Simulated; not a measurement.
# Molecular dynamics of CH2BSSi

The input (input.yaml):

```yaml
crystal:
  periodic: [false, false, false]
  atoms:
    - { symbol: Si, position_ang: [0.296955, 1.595161, -0.068596] }
    - { symbol: C, position_ang: [-0.065807, -0.083688, -0.257914] }
    - { symbol: B, position_ang: [0.04465, -1.522845, -0.347486] }
    - { symbol: S, position_ang: [0.118291, -3.154989, -0.450266] }
    - { symbol: H, position_ang: [-0.950323, 2.470872, -0.065478] }
    - { symbol: H, position_ang: [0.556243, 0.695478, 1.189751] }
magnetization:
  spin_polarized: true
  initial_magnetization: 1
basis:
  gaussian: { orbitals: def2-SVP }
hamiltonian:
  xc: lda
md:
  timestep: 0.5
  n_steps: 200
  ensemble: nve
  temperature: 100.0
  initial_velocities: maxwell_boltzmann
  seed: 7602
```

Launched with:

```bash
$ dft run input.yaml --threads 2 --pin off --max-ram 3072MiB --backend cpu --events-out ev --progress --plain --runs-dir out
```

It starts at the highest image of a converged band. Of that band: The profile has 2 maxima (images 3, 5) with wells between them (image 4): this band takes more than one step, which may be the mechanism or a detour left from its start path. Neighbouring images differ by up to 1.4 eV, so the band resolves the path poorly. A vibrational analysis at the climbing image gives one clearly imaginary mode, 1091i cm⁻¹: a first-order saddle point.

Output, in part (one step line in 4, the closing report, with atoms numbered from 0):

```
md step     0: t =     0.00 fs  T =   100.0 K  F+E_penalty+E_count = -20361.84587611 eV  E_kin = 0.051704 eV  conserved = -20361.79417211 eV  (85 SCF iters)
md step     4: t =     2.00 fs  T =    95.9 K  F+E_penalty+E_count = -20361.84373944 eV  E_kin = 0.049574 eV  conserved = -20361.79416499 eV  (37 SCF iters)
md step     8: t =     4.00 fs  T =    86.6 K  F+E_penalty+E_count = -20361.83891942 eV  E_kin = 0.044764 eV  conserved = -20361.79415493 eV  (37 SCF iters)
md step    12: t =     6.00 fs  T =    76.5 K  F+E_penalty+E_count = -20361.83369089 eV  E_kin = 0.039536 eV  conserved = -20361.79415478 eV  (29 SCF iters)
md step    16: t =     8.00 fs  T =    66.0 K  F+E_penalty+E_count = -20361.82830177 eV  E_kin = 0.034146 eV  conserved = -20361.79415614 eV  (30 SCF iters)
md step    20: t =    10.00 fs  T =    55.1 K  F+E_penalty+E_count = -20361.82266016 eV  E_kin = 0.028512 eV  conserved = -20361.79414800 eV  (31 SCF iters)
md step    24: t =    12.00 fs  T =    47.5 K  F+E_penalty+E_count = -20361.81869910 eV  E_kin = 0.024563 eV  conserved = -20361.79413597 eV  (32 SCF iters)
md step    28: t =    14.00 fs  T =    48.8 K  F+E_penalty+E_count = -20361.81933150 eV  E_kin = 0.025206 eV  conserved = -20361.79412570 eV  (31 SCF iters)
md step    32: t =    16.00 fs  T =    64.6 K  F+E_penalty+E_count = -20361.82748819 eV  E_kin = 0.033388 eV  conserved = -20361.79410008 eV  (31 SCF iters)
md step    36: t =    18.00 fs  T =   109.3 K  F+E_penalty+E_count = -20361.85052929 eV  E_kin = 0.056509 eV  conserved = -20361.79402027 eV  (36 SCF iters)
md step    40: t =    20.00 fs  T =   224.4 K  F+E_penalty+E_count = -20361.90988485 eV  E_kin = 0.116042 eV  conserved = -20361.79384293 eV  (35 SCF iters)
md step    44: t =    22.00 fs  T =   499.7 K  F+E_penalty+E_count = -20362.05197892 eV  E_kin = 0.258379 eV  conserved = -20361.79359989 eV  (34 SCF iters)
md step    48: t =    24.00 fs  T =  1044.1 K  F+E_penalty+E_count = -20362.33394262 eV  E_kin = 0.539863 eV  conserved = -20361.79407940 eV  (33 SCF iters)
md step    52: t =    26.00 fs  T =  1602.5 K  F+E_penalty+E_count = -20362.62594399 eV  E_kin = 0.828576 eV  conserved = -20361.79736846 eV  (34 SCF iters)
md step    56: t =    28.00 fs  T =  1367.1 K  F+E_penalty+E_count = -20362.49962743 eV  E_kin = 0.706834 eV  conserved = -20361.79279345 eV  (34 SCF iters)
md step    60: t =    30.00 fs  T =  1619.1 K  F+E_penalty+E_count = -20362.63456172 eV  E_kin = 0.837149 eV  conserved = -20361.79741223 eV  (37 SCF iters)
md step    64: t =    32.00 fs  T =  1355.5 K  F+E_penalty+E_count = -20362.49617850 eV  E_kin = 0.700849 eV  conserved = -20361.79532923 eV  (37 SCF iters)
md step    68: t =    34.00 fs  T =   756.6 K  F+E_penalty+E_count = -20362.18466669 eV  E_kin = 0.391174 eV  conserved = -20361.79349239 eV  (38 SCF iters)
md step    72: t =    36.00 fs  T =   669.0 K  F+E_penalty+E_count = -20362.13959341 eV  E_kin = 0.345919 eV  conserved = -20361.79367478 eV  (37 SCF iters)
md step    76: t =    38.00 fs  T =  1022.3 K  F+E_penalty+E_count = -20362.32396998 eV  E_kin = 0.528593 eV  conserved = -20361.79537657 eV  (37 SCF iters)
md step    80: t =    40.00 fs  T =  1077.2 K  F+E_penalty+E_count = -20362.35341220 eV  E_kin = 0.556973 eV  conserved = -20361.79643929 eV  (36 SCF iters)
md step    84: t =    42.00 fs  T =   986.7 K  F+E_penalty+E_count = -20362.30197841 eV  E_kin = 0.510184 eV  conserved = -20361.79179465 eV  (34 SCF iters)
md step    88: t =    44.00 fs  T =  1805.0 K  F+E_penalty+E_count = -20362.73152618 eV  E_kin = 0.933276 eV  conserved = -20361.79825038 eV  (34 SCF iters)
md step    92: t =    46.00 fs  T =  1694.5 K  F+E_penalty+E_count = -20362.67127147 eV  E_kin = 0.876138 eV  conserved = -20361.79513310 eV  (35 SCF iters)
md step    96: t =    48.00 fs  T =  1444.7 K  F+E_penalty+E_count = -20362.54066290 eV  E_kin = 0.746947 eV  conserved = -20361.79371637 eV  (36 SCF iters)
md step   100: t =    50.00 fs  T =  1778.0 K  F+E_penalty+E_count = -20362.71372843 eV  E_kin = 0.919304 eV  conserved = -20361.79442412 eV  (36 SCF iters)
md step   104: t =    52.00 fs  T =  2290.7 K  F+E_penalty+E_count = -20362.98274826 eV  E_kin = 1.184401 eV  conserved = -20361.79834729 eV  (38 SCF iters)
md step   108: t =    54.00 fs  T =  1747.9 K  F+E_penalty+E_count = -20362.69638352 eV  E_kin = 0.903750 eV  conserved = -20361.79263358 eV  (39 SCF iters)
md step   112: t =    56.00 fs  T =  1717.8 K  F+E_penalty+E_count = -20362.68519044 eV  E_kin = 0.888167 eV  conserved = -20361.79702321 eV  (37 SCF iters)
md step   116: t =    58.00 fs  T =  1430.2 K  F+E_penalty+E_count = -20362.53454095 eV  E_kin = 0.739480 eV  conserved = -20361.79506078 eV  (36 SCF iters)
md step   120: t =    60.00 fs  T =   969.2 K  F+E_penalty+E_count = -20362.29461767 eV  E_kin = 0.501120 eV  conserved = -20361.79349812 eV  (35 SCF iters)
md step   124: t =    62.00 fs  T =  1091.8 K  F+E_penalty+E_count = -20362.35834966 eV  E_kin = 0.564501 eV  conserved = -20361.79384821 eV  (36 SCF iters)
md step   128: t =    64.00 fs  T =  1611.4 K  F+E_penalty+E_count = -20362.62956013 eV  E_kin = 0.833168 eV  conserved = -20361.79639231 eV  (35 SCF iters)
md step   132: t =    66.00 fs  T =  1662.8 K  F+E_penalty+E_count = -20362.65368623 eV  E_kin = 0.859758 eV  conserved = -20361.79392832 eV  (34 SCF iters)
md step   136: t =    68.00 fs  T =  2192.9 K  F+E_penalty+E_count = -20362.93054167 eV  E_kin = 1.133792 eV  conserved = -20361.79674966 eV  (32 SCF iters)
md step   140: t =    70.00 fs  T =  2429.9 K  F+E_penalty+E_count = -20363.05321941 eV  E_kin = 1.256338 eV  conserved = -20361.79688096 eV  (33 SCF iters)
md step   144: t =    72.00 fs  T =  1878.5 K  F+E_penalty+E_count = -20362.76518116 eV  E_kin = 0.971246 eV  conserved = -20361.79393542 eV  (35 SCF iters)
md step   148: t =    74.00 fs  T =  1754.8 K  F+E_penalty+E_count = -20362.70105938 eV  E_kin = 0.907322 eV  conserved = -20361.79373708 eV  (35 SCF iters)
md step   152: t =    76.00 fs  T =  2130.0 K  F+E_penalty+E_count = -20362.89810093 eV  E_kin = 1.101293 eV  conserved = -20361.79680784 eV  (34 SCF iters)
md step   156: t =    78.00 fs  T =  1750.3 K  F+E_penalty+E_count = -20362.70180899 eV  E_kin = 0.904968 eV  conserved = -20361.79684122 eV  (34 SCF iters)
md step   160: t =    80.00 fs  T =  1299.3 K  F+E_penalty+E_count = -20362.46558872 eV  E_kin = 0.671799 eV  conserved = -20361.79378988 eV  (35 SCF iters)
md step   164: t =    82.00 fs  T =  1534.1 K  F+E_penalty+E_count = -20362.59033859 eV  E_kin = 0.793175 eV  conserved = -20361.79716400 eV  (35 SCF iters)
md step   168: t =    84.00 fs  T =  1041.5 K  F+E_penalty+E_count = -20362.33221178 eV  E_kin = 0.538477 eV  conserved = -20361.79373435 eV  (36 SCF iters)
md step   172: t =    86.00 fs  T =   984.6 K  F+E_penalty+E_count = -20362.30231915 eV  E_kin = 0.509085 eV  conserved = -20361.79323454 eV  (117 SCF iters)
md step   176: t =    88.00 fs  T =  1633.4 K  F+E_penalty+E_count = -20362.63992101 eV  E_kin = 0.844556 eV  conserved = -20361.79536535 eV  (36 SCF iters)
md step   180: t =    90.00 fs  T =  1981.5 K  F+E_penalty+E_count = -20362.82268038 eV  E_kin = 1.024496 eV  conserved = -20361.79818445 eV  (35 SCF iters)
md step   184: t =    92.00 fs  T =  1868.4 K  F+E_penalty+E_count = -20362.75871985 eV  E_kin = 0.966046 eV  conserved = -20361.79267423 eV  (38 SCF iters)
md step   188: t =    94.00 fs  T =  2330.1 K  F+E_penalty+E_count = -20363.00360666 eV  E_kin = 1.204752 eV  conserved = -20361.79885438 eV  (41 SCF iters)
md step   192: t =    96.00 fs  T =  1582.8 K  F+E_penalty+E_count = -20362.61237658 eV  E_kin = 0.818356 eV  conserved = -20361.79402061 eV  (40 SCF iters)
md step   196: t =    98.00 fs  T =  1188.8 K  F+E_penalty+E_count = -20362.40782570 eV  E_kin = 0.614672 eV  conserved = -20361.79315345 eV  (38 SCF iters)
md step   200: t =   100.00 fs  T =  1613.7 K  F+E_penalty+E_count = -20362.63022153 eV  E_kin = 0.834344 eV  conserved = -20361.79587721 eV  (78 SCF iters)
Total energy: -20362.63024964 eV, -748.3128593876 hartree
Atom 0 at     0.394208     1.380938    -0.256318 Å, force    -0.538239     1.239718     0.480382 eV/Å
Atom 1 at    -0.467237    -0.045029     0.164235 Å, force     0.059031    -1.317793     1.462903 eV/Å
Atom 2 at     0.123235    -1.482038     0.065111 Å, force    -2.447148     1.345548    -0.921303 eV/Å
Atom 3 at     0.202005    -2.989378    -0.587051 Å, force     0.581655     0.339022     0.609733 eV/Å
Atom 4 at    -0.417711     2.506424     0.513155 Å, force     0.656872    -0.031132    -0.590840 eV/Å
Atom 5 at    -1.408049     0.463009     0.737011 Å, force     1.687829    -1.575364    -1.040875 eV/Å
Dipole moment:     0.009632     0.667668     0.119442 e Å
```

The run went to its last step. The conserved energy stayed within 0.93 meV per atom of its start (net change -0.28 meV per atom), so the integration is sound. The kinetic energy rose, since the run started high on the potential surface and went downhill. A run of 0.1 ps of so small a system gives no equilibrium averages.

Between its relaxed ends the band would form Si1–H6 and break C2–H6. These pairs go: Si1–H6 1.57 → 2.25 Å, C2–H6 1.76 → 1.21 Å. In the last frame they stand as before the step (other bonds may differ from the relaxed reactants and products). It ends as one piece, CH2BSSi. Pairs count as bonded within 1.25 times the sum of covalent radii (0.12 Å more for H–H).

Last frame:

```xyz
6
Properties=species:S:1:pos:R:3
Si 0.394 1.381 -0.256
C -0.467 -0.045 0.164
B 0.123 -1.482 0.065
S 0.202 -2.989 -0.587
H -0.418 2.506 0.513
H -1.408 0.463 0.737
```

Time of the run: 110 s on 2 threads of Intel(R) Xeon(R) Platinum 8488C (Sapphire Rapids), on a shared host, peak memory 0.16 GiB.
